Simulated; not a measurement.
Co₃C₁₀BrO₉⁻, that is Co3(CO)9(mu3-CBr) with one electron more. Charge -1, multiplicity 2. Geometry PBE-D4/def2-SVP, that of the neutral singlet; atoms count from 1.

```csv
atom,x (Å),y (Å),z (Å)
C1,-0.396,1.194,-0.197
Br2,-0.980,2.959,-0.488
Co3,0.058,0.273,1.395
C4,0.992,-1.167,1.985
O5,1.608,-2.074,2.350
C6,-1.505,0.009,2.157
O7,-2.500,-0.134,2.735
C8,0.618,1.662,2.363
O9,0.921,2.564,3.019
Co10,1.130,0.262,-0.824
C11,2.439,0.979,0.107
O12,3.346,1.459,0.645
C13,1.366,1.129,-2.364
O14,1.567,1.727,-3.332
C15,1.757,-1.421,-1.086
O16,2.135,-2.498,-1.269
Co17,-1.209,-0.473,-0.582
C18,-1.068,-0.587,-2.331
O19,-1.060,-0.684,-3.486
C20,-2.918,0.023,-0.464
O21,-4.027,0.350,-0.456
C22,-1.153,-2.222,-0.103
O23,-1.122,-3.329,0.227
```

Single mean-field runs in def2-TZVP are fitted with def2-universal-jkfit. The charge -1 doublet is spin-contaminated (final ⟨S²⟩ up to 0.91, 0.75 for a pure state).

Question: Estimate the Mulliken populations from the PBE0/def2-TZVP orbitals of the program.

Answer: 
```
atom  charge (e)  spin (α − β)  d electrons
  C1        0.17         -0.19            –
 Br2       -0.15         -0.02            –
 Co3        0.12          0.47         7.75
  C4       -0.05         -0.02            –
  O5       -0.11         -0.02            –
  C6       -0.04          0.02            –
  O7       -0.13         -0.03            –
  C8       -0.01          0.01            –
  O9       -0.12         -0.01            –
Co10        0.12          0.47         7.75
 C11       -0.04          0.02            –
 O12       -0.13         -0.03            –
 C13       -0.01          0.01            –
 O14       -0.12         -0.01            –
 C15       -0.05         -0.02            –
 O16       -0.11         -0.02            –
Co17        0.12          0.47         7.75
 C18       -0.04          0.02            –
 O19       -0.13         -0.03            –
 C20       -0.01          0.01            –
 O21       -0.12         -0.01            –
 C22       -0.05         -0.02            –
 O23       -0.11         -0.02            –
```
Mulliken values and Mayer orders depend strongly on the basis.

Question: Where does the spin sit?

Answer: Summed by element: C -0.17, Br -0.02, Co 1.40, O -0.21, of 1 unpaired in all. Largest on single atoms: Co10 0.47, Co3 0.47, Co17 0.47.

Question: And the Mayer bond orders between bonded heavy atoms (over 0.3)?

Answer: C1–Co3 0.82 (1.89 Å); C1–Co10 0.82 (1.89 Å); C1–Co17 0.82 (1.89 Å); Co3–C4 0.86 (1.81 Å); Co3–C6 0.91 (1.76 Å); Co3–C8 0.89 (1.78 Å); Co3–Co10 0.31 (2.46 Å); Co3–Co17 0.31 (2.46 Å); Co10–C11 0.91 (1.76 Å); Co10–C13 0.89 (1.78 Å); Co10–C15 0.86 (1.81 Å); Co10–Co17 0.31 (2.46 Å); Co17–C18 0.91 (1.76 Å); Co17–C20 0.89 (1.78 Å); Co17–C22 0.86 (1.81 Å); C1–Br2 0.91 (1.88 Å); C4–O5 2.23 (1.16 Å); C6–O7 2.21 (1.16 Å); C8–O9 2.25 (1.16 Å); C11–O12 2.21 (1.16 Å); C13–O14 2.25 (1.16 Å); C15–O16 2.23 (1.16 Å); C18–O19 2.21 (1.16 Å); C20–O21 2.25 (1.16 Å); C22–O23 2.23 (1.16 Å).
